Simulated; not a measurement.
CH$_{3}$BF$_{2}$S (`FBSCF`). Charge 0, multiplicity 1.

Z-matrix (Å, degrees):
```
C
F 1 1.369
S 1 1.808 2 111.3
H 1 1.090 2 108.8 3 121.3
H 1 1.091 2 108.7 3 -117.8
B 3 1.791 1 102.1 2 88.5
F 6 1.323 3 121.6 1 1.8
H 6 1.194 3 118.5 1 -179.1
```

Question: What are the harmonic wavenumbers in cm⁻¹ at PBE0-D4/def2-TZVP (finite differences of forces, unscaled)? (Estimate.)

Answer: Computed: 56, 192, 205, 375, 453, 732, 768, 837, 959, 1077, 1090, 1265, 1309, 1370, 1480, 2655, 3089, 3160.

Question: Is this a minimum?

Answer: Yes, all 18 modes are real.

Question: Give the ideal-gas thermochemistry at 298.15 K and 1 bar (rigid rotor, harmonic oscillator; point group C1, symmetry number 1).

Answer: Zero-point energy 126.0 kJ/mol; H(298) − E = 143.7 kJ/mol; entropy 326.2 J/(mol·K), of which translation 165.8, rotation 111.2, vibration 49.2; G(298) − E = 46.4 kJ/mol. Modes under 100 cm⁻¹ are hindered rotations or soft bends, so the harmonic entropy is rough.

Question: And at 400, 500, 600, 800 and 1000 K?

Answer: 
| T (K) | H − E (kJ/mol) | S (J/mol/K) | G − E (kJ/mol) |
| --- | --- | --- | --- |
| 400 | 153.0 | 353.1 | 11.8 |
| 500 | 163.7 | 376.8 | -24.7 |
| 600 | 175.5 | 398.3 | -63.5 |
| 800 | 201.7 | 435.9 | -147.0 |
| 1000 | 230.4 | 467.9 | -237.5 |

Wall times of runs on this molecule (8 atoms): PBE0-D4/def2-TZVP relaxation, 39 s; PBE0-D4/def2-TZVP vibrational analysis, 2.3 min. They ran on 2 threads of Arm Neoverse V1. The hosts were shared with other jobs. The program was a development build.
